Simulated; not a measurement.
All-electron atom: Gd III in [Kr] 4d10 4f7 5s1.5 5p6 5d1.5 (fractional occupations, a model configuration).

All-electron calculation, Dirac Kohn-Sham, BLYP, spin-unpolarised, spherical densities, finite nucleus; open shells fill j = l - 1/2 first; Fermi nuclear charge, rms radius 5.1569 fm. Program: a radial shooting solver on a logarithmic mesh with Libxc functionals.

Energy parts (hartree):
total: -11278.5706
kinetic: 12297.5467
electron-nucleus: -27669.4702
Hartree: 4343.5701
exchange-correlation: -250.2172

Orbitals (lengths in bohr, moments of r in powers of bohr):
orbital  occ.  eigenvalue (hartree)      <r^4>      <r^2>  small-component weight
1s1/2       2             -1839.812  1.141e-06  0.0006549                5.68e-02
2s1/2       2             -304.0996  0.0001809    0.01022                1.26e-02
2p1/2       2             -288.8269  0.0001119   0.007416                1.26e-02
2p3/2       4             -263.2450  0.0001469   0.008650                1.17e-02
3s1/2       2             -67.83481   0.007031    0.06817                3.97e-03
3p1/2       2             -61.20849   0.006392    0.06349                3.92e-03
3p3/2       4             -55.96187   0.007837    0.07057                3.66e-03
3d3/2       4             -44.50445   0.005675    0.05634                3.54e-03
3d5/2       6             -43.36118   0.006044    0.05831                3.47e-03
4s1/2       2             -14.10587     0.1734     0.3453                1.26e-03
4p1/2       2             -11.52594     0.1974     0.3632                1.19e-03
4p3/2       4             -10.35758     0.2417     0.4019                1.10e-03
4d3/2       4              -6.10429     0.3455     0.4608                9.32e-04
4d5/2       6              -5.89311     0.3689     0.4761                9.07e-04
4f5/2       6              -0.89213      2.362     0.9369                5.41e-04
4f7/2       1              -0.86415      2.527     0.9648                5.31e-04
5s1/2     1.5              -2.37474      5.774      1.977                2.75e-04
5p1/2       2              -1.65776      9.474      2.484                2.20e-04
5p3/2       4              -1.49322      12.06      2.800                1.97e-04
5d3/2     1.5              -0.58910      67.29      6.228                8.99e-05
5d5/2       0              -0.57533      72.75      6.483                8.62e-05

The highest occupied level is 5d3/2 at -16.030 eV. The electron density at the nucleus is 6.285e+05 e/bohr^3. The density falls to 0.001 e/bohr^3 at r = 3.81 bohr.

Cost: the calculation behind this took 0.19 s of wall time on one thread (processor not recorded).
